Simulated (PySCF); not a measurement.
# Cost against result

Saddle point of CH$_{3}$BF$_{2}$O, singlet (BHF₂ ([F][BH][F]) + CH₂O ([CH2][O]) → CH₃BF₂O ([CH3][O][B]([F])[F]); bonds formed: H2–C6; dative contacts that become bonds: B1–O5; bonds broken: B1–H2), PBE0-D4/def2-TZVP structure:

```xyz
8
angstrom
B -0.0958 -0.9576 -0.0320
H 1.0216 -0.4198 -0.2037
F -0.6205 -1.4774 -1.1421
F -0.2119 -1.6007 1.1300
O -1.0904 0.5485 0.2297
C 0.0180 1.0781 0.0526
H 0.3216 1.4587 -0.9357
H 0.6575 1.3702 0.9012
```

Barriers are electronic and count from the start structure reached by relaxing down the imaginary mode.

Computed with PySCF 2.14 with density fitting (its default auxiliary sets; JK sets also for MP2 and CCSD(T)) (basis: as named in each row); correlated methods freeze the cores. B3LYP uses VWN-RPA correlation. Extrapolation: Hartree–Fock as exp(−7.88 √X), correlation as X^−2.97.

Times are rough, for one single point on 4 threads of a shared host (Intel Xeon).

The estimate by CCSD(T) at an estimated basis limit (MP2 extrapolated from triple and quadruple zeta, plus CCSD(T) − MP2 in triple zeta) is 110.3 kJ/mol.

| method | basis | time (s) | barrier (kJ/mol) | method less estimate |
| --- | --- | --- | --- | --- |
| HF | STO-3G | 2 | 165.8 | 55.6 |
| B3LYP-D4 | 6-31G | 8 | 139.5 | 29.2 |
| MP2 | def2-QZVPP | 9 | 109.5 | -0.8 |
| PBE0-D4 | def2-SVP | 10 | 93.8 | -16.4 |
| PBE-D4 | def2-SVP | 11 | 85.7 | -24.6 |
| SPW92 | def2-TZVPP | 13 | 76.4 | -33.8 |
| PBE0-D4 | def2-TZVPP | 18 | 90.2 | -20.1 |
| B3LYP-D4 | def2-TZVPP | 18 | 102.2 | -8.1 |
| BHLYP-D4 | def2-TZVPP | 18 | 109.4 | -0.8 |
| PBE-D4 | def2-TZVPP | 22 | 84.2 | -26.0 |
| r2SCAN-D4 | def2-TZVPP | 36 | 87.9 | -22.3 |
| CCSD(T) | def2-SVP | 41 | 121.8 | 11.6 |
| wB97M-V | def2-TZVPP | 330 | 101.5 | -8.8 |
| CCSD(T) | def2-TZVPP | 740 | 110.8 | 0.6 |

All methods are single points on the PBE0-D4 structures.

T1 diagnostic: at most 0.016.

Labels in which every atom is bracketed show which atoms are joined, not bond orders.
